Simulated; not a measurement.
The numbers below are computed, except where a source is named.
Rg IV, configuration [Rn] 5f14 6d(3/2: 4, 5/2: 3) 7p(1/2: 1, 3/2: 0) (not the ground configuration).

Level of theory: Dirac Kohn-Sham, relativistic LDA (MacDonald-Vosko exchange, VWN5 correlation), spin-unpolarised, spherical densities, finite nucleus; Fermi nuclear charge, rms radius 6.05 fm (estimated from 0.836 A^(1/3) + 0.57 fm) (a radial shooting solver on a logarithmic mesh with Libxc functionals).

Energy parts (hartree):
part                        energy
total                  -46028.7586
kinetic                 64580.9626
electron-nucleus      -126454.8035
Hartree                 16366.5410
exchange-correlation     -521.4587

Orbitals (lengths in bohr, moments of r in powers of bohr; <r^-3> diverges for s and p1/2):
orbital  occ.  eigenvalue (hartree)   <1/r>  <r^-3>      <r>
1s1/2       2             -6800.730   180.2       -  0.01006
2s1/2       2             -1376.729   48.10       -  0.04125
2p1/2       2             -1341.029   48.62       -  0.03212
2p3/2       4             -970.0835   28.33   70620  0.04524
3s1/2       2             -368.9297   16.92       -   0.1091
3p1/2       2             -351.5262   16.95       -   0.1009
3p3/2       4             -261.9000   11.54   19120   0.1242
3d3/2       4             -234.6924   11.45    3474   0.1059
3d5/2       6             -219.0559   10.62    2336   0.1123
4s1/2       2             -105.5035   7.210       -   0.2340
4p1/2       2             -96.99904   7.136       -   0.2294
4p3/2       4             -71.53805   5.285    5578   0.2723
4d3/2       4             -58.29494   5.124   990.7   0.2636
4d5/2       6             -54.10762   4.828   642.1   0.2750
4f5/2       6             -36.61323   4.618   174.7   0.2542
4f7/2       8             -35.38043   4.507   158.5   0.2595
5s1/2       2             -27.89111   3.334       -   0.4635
5p1/2       2             -24.10284   3.233       -   0.4712
5p3/2       4             -16.83569   2.511    1583   0.5563
5d3/2       4             -11.31582   2.309   252.8   0.5893
5d5/2       6             -10.27369   2.185   160.1   0.6153
5f5/2       6              -3.77482   1.805   31.56   0.7217
5f7/2       8              -3.56000   1.757   28.07   0.7392
6s1/2       2              -5.90481   1.468       -   0.9552
6p1/2       2              -4.56176   1.357       -    1.021
6p3/2       4              -3.08331   1.052   302.5    1.248
6d3/2       4              -1.54557  0.8134   31.78    1.584
6d5/2       3              -1.41866  0.7625   19.16    1.677
7p1/2       1              -1.06071  0.5115       -    2.497
7p3/2       0              -0.84311  0.4191   46.78    2.996

The highest occupied level is 7p1/2 at -28.863 eV. The electron density at the nucleus is 3.125e+07 e/bohr^3. Summed over all electrons, <r^2> = 57.28 bohr^2, which gives a Langevin (diamagnetic) susceptibility term of -45.4 x 10^-6 cm^3/mol.

The calculation behind this took 0.19 s of wall time on one thread (processor not recorded).
